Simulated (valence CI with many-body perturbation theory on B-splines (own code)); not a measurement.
Values are calculated unless marked as measured or tabulated.
Level structure of No LXI

Method: configuration interaction combined with many-body perturbation theory (CI+MBPT): six valence electrons over a frozen Dirac-Fock core [Kr], radial functions for each j: 7 s, 7 p, 8 d, 6 f, 4 g, 1 h, with the one-electron correlation potential Σ1, the two-electron term Σ2, the three-electron term Σ3, Breit, model QED; selected CI, second order for the rest, scaled by the run's own slope (own B-spline code, finite nucleus).

No measured spectrum was set against this ion. As an estimate, large intervals hold to a few tenths of a per cent, small ones and those within an open d or f shell to about a per cent. Among the levels kept, up to 680 cm⁻¹ of a level comes from second order outside the variational space, and about a tenth of that is noise between levels of different J, which matters for small intervals. The list stops below the first excitations out of the core. Only levels of the ground parity were solved; by the run's estimate the other parity begins above the list, which can be wrong where configurations are misplaced.

Levels 1 to 27 of 27, with energies above the lowest level, (4d3/2^4 4d5/2^2) J=4. "Leading %" is the weight of the configuration and term that name the level; weights of strongly mixed levels are sums over their largest components and can fall short, and the name can then belong to a minority configuration. In the jj column 3d3/2^4 stands for four electrons in 3d with j = 3/2.

```tsv
No.	Configuration	Term	J	E (cm⁻¹)	Leading %	Leading jj	g
1	4d6	3F	4	0	42	4d3/2^4 4d5/2^2 (99 %)	1.211
2	4d6	3P	2	38380	35	4d3/2^4 4d5/2^2 (99 %)	1.223
3	4d6	3P	0	137110	59	4d3/2^4 4d5/2^2 (98 %)	
4	4d6	5D	3	741810	53	4d3/2^3 4d5/2^3 (99 %)	1.307
5	4d6	5D	4	744490	46	4d3/2^3 4d5/2^3 (99 %)	1.187
6	4d6	5D	1	766190	40	4d3/2^3 4d5/2^3 (99 %)	1.207
7	4d6	3G	5	785940	62	4d3/2^3 4d5/2^3 (100 %)	1.128
8	4d6	3H	6	788970	62	4d3/2^3 4d5/2^3 (100 %)	1.095
9	4d6	3F	2	819210	46	4d3/2^3 4d5/2^3 (99 %)	1.009
10	4d6	3D	3	828150	34	4d3/2^3 4d5/2^3 (99 %)	1.069
11	4d6	3P	0	864390	53	4d3/2^3 4d5/2^3 (98 %)	
12	4d6	3P	1	895500	75	4d3/2^3 4d5/2^3 (99 %)	1.289
13	4d6	1G	4	898990	50	4d3/2^3 4d5/2^3 (99 %)	1.051
14	4d6	3F	3	903250	58	4d3/2^3 4d5/2^3 (99 %)	1.056
15	4d6	1D	2	904380	30	4d3/2^3 4d5/2^3 (98 %)	1.118
16	4d6	5D	2	1510300	66	4d3/2^2 4d5/2^4 (99 %)	1.416
17	4d6	5D	0	1522300	67	4d3/2^2 4d5/2^4 (99 %)	
18	4d6	3H	4	1540100	42	4d3/2^2 4d5/2^4 (99 %)	1.108
19	4d6	5D	3	1550600	38	4d3/2^2 4d5/2^4 (98 %)	1.201
20	4d6	3H	5	1563700	62	4d3/2^2 4d5/2^4 (100 %)	1.086
21	4d6	1I	6	1582000	62	4d3/2^2 4d5/2^4 (99 %)	1.052
22	4d6	3F	3	1595600	43	4d3/2^2 4d5/2^4 (99 %)	0.994
23	4d6	3D	1	1597000	51	4d3/2^2 4d5/2^4 (99 %)	0.977
24	4d6	1G	4	1613800	47	4d3/2^2 4d5/2^4 (99 %)	1.037
25	4d6	3F	2	1618900	35	4d3/2^2 4d5/2^4 (99 %)	1.049
26	4d6	3F	2	1677500	62	4d3/2^2 4d5/2^4 (99 %)	0.912
27	4d6	3F	4	1701500	62	4d3/2^2 4d5/2^4 (99 %)	1.155
```

The ionisation energy to 4d5 2D_5/2 of the next ion comes out as 3964.4 eV (NIST: 3962 ± 10 eV (theoretical)). All 27 levels together are meant to be complete up to 1768700 cm⁻¹.

Time and hardware: the calculation behind this took 21 min (wall time) on one thread of Intel Xeon at 2.3 GHz. The host was shared, so the time is rough.
